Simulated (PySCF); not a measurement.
H8As4Si (SMILES [AsH2][Si]([AsH2])([AsH2])[AsH2]), singlet, geometry from GFN2-xTB.

Input for PySCF:
```python
from pyscf import gto, scf, dft

mol = gto.Mole()
mol.atom = '''
    As   -0.73837600    1.38241551   -1.82433396
    Si   -0.02004368   -0.00245882    0.00338929
    As    1.82790838   -1.31666404   -0.79704092
    As    0.75355520    1.39688135    1.79551434
    As   -1.74746386   -1.46764982    0.81127819
    H    -1.02084669    0.14184156   -2.63656408
    H    -2.15951358    1.35056682   -1.32471898
    H     2.42844757   -0.07470261   -1.41243984
    H     2.59983424   -1.02984113    0.46852774
    H    -0.65453533    1.59486999    2.30036003
    H     0.86745798    0.17596406    2.67658873
    H    -2.66978784   -0.28252315    0.94987101
    H    -2.26602780   -1.67619079   -0.58785744
'''
mol.basis = 'sto-3g'
mol.verbose = 4
mol.max_memory = 1800
mol.build()

mf = dft.RKS(mol)
mf.xc = 'camb3lyp'
mf = mf.density_fit(auxbasis='def2-universal-jkfit')
mf.kernel()
```

Question: What does this run give for the HOMO-LUMO gap, HOMO energy, Mulliken (on the basis functions themselves) charges in atom order?

Answer: 
```
Item                                                                                                                                                                                               Value
------------------------------------------------------------------  ------------------------------------------------------------------------------------------------------------------------------------
HOMO-LUMO gap                                                                                                                                                                                    9.60 eV
HOMO energy                                                                                                                                                                                     -5.56 eV
Mulliken (on the basis functions themselves) charges in atom order  As1 0.10, Si2 0.21, As3 0.09, As4 0.10, As5 0.10, H6 -0.08, H7 -0.08, H8 -0.07, H9 -0.07, H10 -0.08, H11 -0.07, H12 -0.08, H13 -0.07
```
